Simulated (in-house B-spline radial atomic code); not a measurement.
Whole-atom quantities along the 74-electron series, configuration [Xe] 4f14 5d6. Breit and QED terms are first order and not part of the total energy; the density at the nucleus is averaged over the nuclear charge. Computed with a B-spline radial code for spherical atoms: Dirac-Hartree-Fock, average of the configuration, finite nuclei.

| ion | Z | E/Z² (Eh) | Σ<r²> (bohr²) | n(0)/Z³ (bohr⁻³) | Lamb diamagnetic shielding (ppm) | repulsion over attraction | Breit energy (eV) | self-energy (eV) | vacuum polarisation (eV) | Dirac less non-relativistic energy (Eh) |
| --- | --- | --- | --- | --- | --- | --- | --- | --- | --- | --- |
| Lr29+ | 103 | -3.522 | 8.7713 | 12.261 | 16792.7 | 0.11089 | 1509.83 | 1539.26 | -437.25 | -4149.32 |
| Rf30+ | 104 | -3.5428 | 8.4618 | 12.967 | 17108.7 | 0.1095 | 1566.26 | 1612.6 | -466.42 | -4356.34 |
| Db31+ | 105 | -3.5639 | 8.1684 | 13.724 | 17432.3 | 0.10812 | 1624.54 | 1689.74 | -497.68 | -4572.74 |
| Sg32+ | 106 | ? | ? | ? | ? | ? | ? | ? | ? | ? |
| Bh33+ | 107 | -3.6066 | 7.6253 | 15.404 | 18104.1 | 0.10534 | 1746.93 | 1856.73 | -567.1 | -5035.46 |
| Hs34+ | 108 | ? | ? | ? | ? | ? | ? | ? | ? | ? |
| Mt35+ | 109 | -3.6503 | 7.1338 | 17.256 | 18810.7 | 0.10256 | 1877.56 | 2039.5 | -646.58 | -5540.53 |

Task: Fill in the row of Sg32+.

Result: E/Z² (Eh): -3.5851; Σ<r²> (bohr²): 7.8899; n(0)/Z³ (bohr⁻³): 14.535; Lamb diamagnetic shielding (ppm): 17763.9; repulsion over attraction: 0.10673; Breit energy (eV): 1684.73; self-energy (eV): 1771.01; vacuum polarisation (eV): -531.17; Dirac less non-relativistic energy (Eh): -4798.96.

Task: Fill in the row of Hs34+.

Result: E/Z² (Eh): -3.6284; Σ<r²> (bohr²): 7.3735; n(0)/Z³ (bohr⁻³): 16.367; Lamb diamagnetic shielding (ppm): 18453.7; repulsion over attraction: 0.10395; Breit energy (eV): 1811.24; self-energy (eV): 1946.1; vacuum polarisation (eV): -605.82; Dirac less non-relativistic energy (Eh): -5283.

Task: With what power of Z does the column «self-energy (eV)» change over this range?

Result: A fit of the logarithm of its size against log Z from Z = 103 to 109 has slope 4.97. One-loop self-energy scales as Z⁴F(Zα), with F falling from low Z to about Z = 90.

Run times: 14 timed runs behind this took 0.07 to 1.9 s of wall time each (median 0.62 s), on one thread (processor not recorded).
